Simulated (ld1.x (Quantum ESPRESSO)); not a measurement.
# Pseudopotential generation for ruthenium (Ru): PAW, LDA (PZ), scalar-relativistic.

ruthenium, PAW, made with ld1.x (Quantum ESPRESSO) 7.5 (LDA (PZ), scalar-relativistic). Core [Ar] 3d10 4s2, reference 4p6 4d8 5s0 5p0. Waves: 5s (bound, empty): rcut 2.85, rcutus 3.30 bohr; 5s channel at 0.9 Ry: rcut 2.85, rcutus 3.30 bohr; 4p (bound): rcut 1.50, rcutus 1.95 bohr; 5p (bound, empty): rcut 1.50, rcutus 1.95 bohr; 4d (bound): rcut 1.10, rcutus 1.50 bohr; 4d channel at 0.55 Ry: rcut 1.10, rcutus 1.50 bohr. Local part: all-electron potential smoothed inside 1.50 bohr (lloc = -1). Core correction: Bessel-smoothed model core inside 1.45 bohr. Augmentation charge: PSQ, inside the norm-conserving radii.

All-electron outer shells of the reference configuration (LDA (PZ), scalar-relativistic, ld1.x):

```tsv
shell	level (eV)	outermost node (bohr)	outermost maximum (bohr)
3d	-270.62	–	0.30
4s	-73.72	0.48	0.91
4p	-43.91	0.49	0.98
5s	-3.69	1.24	2.80
4d	-3.39	0.48	1.23
5p	-0.60	1.42	4.17
```

Is the overlap operator S = 1 + Σ q|β⟩⟨β| positive definite (Bessel basis up to 400 Ry)?

No: its lowest eigenvalue is -0.359, in the p channel, so the generalised eigenproblem breaks down once the basis is large enough.

Tests: 4p6 4d7 5s1 5p0; 4p6 4d7 5s0 5p0; 4p6 4d6 5s0 5p0; 4p5 4d7 5s1 5p0; 4p6 4d6 5s1 5p0; 4p6 4d4 5s0 5p0; 4p6 4d5 5s0 5p0. Which has the largest error in its energy relative to the reference configuration, and how large is it?

4p6 4d4 5s0 5p0, with +80 meV (all-electron minus pseudo) on +101.88 eV.

The ghost test of this file was not conclusive. Its overlap operator is not positive definite in a basis up to 400 Ry (lowest eigenvalue s -0.07, p -0.36), so the file is unfit for use: the generalised eigenproblem breaks down once the basis is large enough, and its test numbers describe a broken file.

The run behind this took 3.5 s (wall time) on one thread (processor not recorded).
